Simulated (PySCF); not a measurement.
Isomers of C8H8O. Method used: TDDFT PBE0/def2-SVPD, vertical, gas phase, core orbitals frozen in the response (PySCF). Geometries: GFN2-xTB; one conformer of each isolated species. Triplets are in the Tamm–Dancoff approximation.

A. `Cc1ccccc(=O)c1`
B. `C=CC1=C[C@@H]2C=C[C@H]1O2`
C. `CCO/C(=C\C#C)C#C`
D. `c1c2OCCc2ccc1`

Lowest singlet levels (six at most, fewer where fewer were computed) with oscillator strengths:

1. 264 nm (f 0.419); 240 nm (f 0.022); 228 nm (f 0.000); 226 nm (f 0.000); 213 nm (f 0.000); 204 nm (f 0.075); T1 2.81 eV
2. 251 nm (f 0.058); 216 nm (f 0.049); 211 nm (f 0.000); 194 nm (f 0.009); 186 nm (f 0.348); 184 nm (f 0.002); T1 3.97 eV
3. 296 nm (f 0.076); 245 nm (f 0.000); 242 nm (f 0.003); 217 nm (f 0.378); 205 nm (f 0.012); 190 nm (f 0.009); T1 2.53 eV
4. 354 nm (f 0.000); 328 nm (f 0.000); 323 nm (f 0.061); 265 nm (f 0.074); 208 nm (f 0.401); 204 nm (f 0.003); T1 2.41 eV

Problem. Match each spectrum to its molecule.

Solution. 1 = C, 2 = D, 3 = B, 4 = A.
- A: S1 at 3.51 eV, HOMO-1→LUMO (96%); Löwdin shares by element: HOMO carbon 39% or more, oxygen 23% (atoms not listed hold the other 38%); LUMO carbon 66% or more (atoms not listed hold the other 34%); HOMO -6.90 and LUMO -2.32 eV; point group Cs, 2 of its 6 listed states under f = 0.0005.
- B: S1 at 4.19 eV, HOMO→LUMO (91%); Löwdin shares by element: HOMO carbon 64% or more (atoms not listed hold the other 36%); LUMO carbon 63% or more (atoms not listed hold the other 37%); HOMO -6.23 and LUMO -1.30 eV.
- C: S1 at 4.70 eV, HOMO→LUMO (93%); Löwdin shares by element: HOMO carbon 66% or more (atoms not listed hold the other 34%); LUMO carbon 62% or more (atoms not listed hold the other 38%); HOMO -6.44 and LUMO -1.36 eV.
- D: S1 at 4.93 eV, HOMO→LUMO (87%), HOMO-1→LUMO+1 (12%); Löwdin shares by element: HOMO carbon 44% or more, oxygen 22% (atoms not listed hold the other 34%); LUMO carbon 68% or more (atoms not listed hold the other 32%); HOMO -6.19 and LUMO -0.25 eV; point group Cs, 1 of its 6 listed states under f = 0.0005.

Timing: 4 timed runs behind this (TDDFT PBE0/def2-SVPD; inputs of 17 atoms) needed 33 to 53 s of wall time each, on one thread of AMD EPYC 9R45 or Arm Neoverse V2 (where recorded). Some hosts were shared, so the times are rough.
